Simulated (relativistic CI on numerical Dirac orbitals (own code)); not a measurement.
# Slater and spin-orbit integrals, Rf XIX

Computed by Dirac-Coulomb-Breit CI, orbitals from a KLI potential per configuration, model QED (radiative potential, 1s self-energy scaled to tabulated hydrogen-like ionisation energies), unscaled Slater integrals (own radial code, finite nucleus).

Slater integrals F^k, G^k are unscaled and averaged over j, outside the closed core [Xe] 4f14 5d10; ζ comes from projecting the Hamiltonian with its Breit term on Σ l·s of the shell.

- 5f6 6s2: F^2(5f,5f) = 135170, F^4(5f,5f) = 91375, F^6(5f,5f) = 68423, ζ(5f) = 8921.3 cm⁻¹; <r>(5f) = 0.7593, <r^2>(5f) = 0.6572 (bohr units).
- 5f5 6s2 6p: F^2(5f,5f) = 136040, F^4(5f,5f) = 92004, F^6(5f,5f) = 68920, ζ(5f) = 9226, F^2(5f,6p) = 88807, G^2(5f,6p) = 41270, G^4(5f,6p) = 34344, ζ(6p) = 215200 cm⁻¹; <r>(5f) = 0.7542, <r^2>(5f) = 0.6484, <r>(6p) = 1.104, <r^2>(6p) = 1.356 (bohr units).
- 5f7 6s: F^2(5f,5f) = 134630, F^4(5f,5f) = 90986, F^6(5f,5f) = 68117, ζ(5f) = 8775.3, G^3(5f,6s) = 55425 cm⁻¹; <r>(5f) = 0.7627, <r^2>(5f) = 0.6629, <r>(6s) = 0.988, <r^2>(6s) = 1.081 (bohr units).

Averages of the first 5 configurations, taken without configuration mixing, which lowers the lowest level and can move excited configurations by several eV; other configurations of the list can lie among them:

| Configuration | Parity | States | Average energy above the lowest level (eV) |
| --- | --- | --- | --- |
| 5f6 6s2 | even | 3003 | 19.7 |
| 5f5 6s2 6p | even | 12012 | 48.6 |
| 5f7 6s | odd | 6864 | 50.2 |
| 5f5 6s2 7s | odd | 4004 | 159.6 |
| 5f5 6s2 8s | odd | 4004 | 240.4 |

Cost: the run behind this needed 2.8 s of wall time on one thread (processor not recorded).
